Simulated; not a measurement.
Question: These are the eigenvalues of the occupied orbitals of an atom or ion with whole-number occupations (hartree). All-electron calculation, scalar-relativistic Kohn-Sham, LDA (Slater exchange, Perdew-Wang correlation), spin-polarised, spherical densities, finite nucleus; Fermi nuclear charge, rms radius of each element as measured or else 0.836 A^(1/3) + 0.57 fm. Program: a radial shooting solver on a logarithmic mesh with Libxc functionals.

orbital  eigenvalue
1s down   -4370.864
1s up     -4370.864
2s up     -820.8258
2s down   -820.8254
2p up     -680.1844
2p down   -680.1840
3s up     -208.0261
3s down   -208.0259
3p up     -169.0690
3p down   -169.0689
3d up     -135.6508
3d down   -135.6506
4s up     -53.35517
4s down   -53.35485
4p up     -40.62456
4p down   -40.62422
4d up     -27.95920
4d down   -27.95881
4f up     -14.59597
4f down   -14.59560
5s up     -11.96263
5s down   -11.96174
5p up      -7.98683
5p down    -7.98602
5d up      -3.84719
5d down    -3.84630
6s up      -1.84204
6s down    -1.83664
6p up      -0.89111
6p down    -0.88125
7s up      -0.16960
5f up      -0.16433
5f down    -0.15916
7s down    -0.15712
6d up      -0.09510

Which element is it, and in what charge state? The configuration may be excited.

Answer: Z = 93, neptunium, charge 0: Np in [Rn] 5f(up 2, down 2) 7s2 6d(up 1, down 0). The list shows which subshells hold electrons but not how many an open one holds; the 1s level, -4370.9 hartree, gives Z - s = 93.5 by -(Z - s)^2/2, which with screening and relativity narrows Z to a few neighbours, and the depths of the outer levels then fix element, charge and occupations together.

Time and hardware: the run behind this took 0.35 s of wall time on one thread (processor not recorded).
